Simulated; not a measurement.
C3H9Cl2Nb⁻, that is NbCl2Me3 with one electron more. Charge -1, multiplicity 2. Geometry r2SCAN-D4/def2-SVP, that of the neutral singlet; atoms count from 1.

```xyz
15

Nb    0.010    0.004   -0.002
Cl    2.245    0.589   -0.343
Cl   -2.224   -0.583    0.342
C    -0.623    1.730   -1.103
H    -0.772    1.386   -2.144
H     0.141    2.523   -1.097
H    -1.578    2.127   -0.724
C     0.287    0.126    2.121
H    -0.325   -0.620    2.652
H    -0.057    1.137    2.413
H     1.345    0.014    2.405
C     0.338   -1.855   -1.018
H     0.649   -2.577   -0.238
H     1.144   -1.773   -1.764
H    -0.580   -2.227   -1.498
```

In the def2 sets Nb takes a core potential; there is no spin–orbit coupling.

Question: Estimate the Mulliken populations from the PBE0/def2-TZVPD orbitals of the program.

Answer: 
| atom | charge (e) | spin (α − β) | d electrons |
| --- | --- | --- | --- |
| Nb1 | 0.22 | 1.15 | 3.08 |
| Cl2 | -0.60 | 0.01 | – |
| Cl3 | -0.59 | 0.01 | – |
| C4 | -0.76 | -0.08 | – |
| H5 | 0.25 | 0.00 | – |
| H6 | 0.26 | 0.01 | – |
| H7 | 0.25 | 0.01 | – |
| C8 | -0.80 | -0.08 | – |
| H9 | 0.25 | 0.01 | – |
| H10 | 0.27 | 0.00 | – |
| H11 | 0.26 | 0.01 | – |
| C12 | -0.81 | -0.06 | – |
| H13 | 0.26 | 0.00 | – |
| H14 | 0.27 | 0.00 | – |
| H15 | 0.27 | 0.00 | – |
Mulliken values depend strongly on the basis. With diffuse functions, as here, like atoms can get unlike values, and bond orders can come out too low or too high.

Question: Where does the spin sit?

Answer: Summed by element: Nb 1.15, Cl 0.02, C -0.22, H 0.05, of 1 unpaired in all. Largest on single atoms: Nb1 1.15, C8 -0.08, C4 -0.08.

Question: And the Mayer bond orders between heavy atoms (over 0.3)?

Answer: Nb1–Cl2 1.08 (2.33 Å); Nb1–Cl3 1.10 (2.34 Å); Nb1–C4 0.85 (2.14 Å); Nb1–C8 0.83 (2.14 Å); Nb1–C12 0.83 (2.14 Å).
